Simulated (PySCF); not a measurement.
NMR data simulated for an unnamed compound:

1H NMR (300 MHz, computed): δ 3.97 (m, 2H), 1.23 (m, 2H), 0.17 (t, 3H).

13C{1H} NMR (computed): δ -10.8 (CH3).

Theoretical values (PySCF 2.14.0 with density-fitted response routines): shieldings: GIAO PBE0/pcSseg-1, geometry: GFN2-xTB. Fast rotation and ring inversion assumed for equivalent nuclei, one computed conformer, isolated molecule, no relativistic terms.

References, each an isolated molecule treated in the same way: 1H (σ = 31.72 ppm), 13C (σ = 186.93 ppm) vs TMS.

Question: Which of these does the molecule contain: an NH or NH2 group, a Si–H bond, a C≡C triple bond, a vinyl group CH=CH2, a Si–CH3 group?

Answer: 
- An NH or NH2 group: no.
- A Si–H bond: yes (δH 3.97 (m)).
- A C≡C triple bond: no.
- A vinyl group CH=CH2: no.
- A Si–CH3 group: yes (δC -10.8; δH 0.17 (t)).

The data belong to `[SiH2](C)[Si](F)(F)P`, CH7F2PSi2; they needn't prove each group on their own.

Carbon signals by region: 1 below 50 ppm.

Splittings by 19F and 31P in the carbon and heteronuclear signals aren't shown, as no couplings were computed. Shifts are as computed. Against solution values, carbons near 30 ppm lie about +3 ppm off and those near 130 ppm about +5 ppm. Of 1211 compounds with measured shifts, 218 miss one by over three times the rms of a fit or turn the order of signals round; such compounds aren't used in these exercises. No couplings were computed; multiplicities are counted from neighbouring protons, with m where these are inequivalent, close in shift, in a saturated or five-membered ring or joined by F or P, and br s for small geminal =CH2 splittings.

The PBE0/pcSseg-1 NMR shielding run behind this (13 atoms in its input) took 17 s on one thread of Arm Neoverse V2, with a peak memory of 0.77 GiB. The host was shared with other jobs.
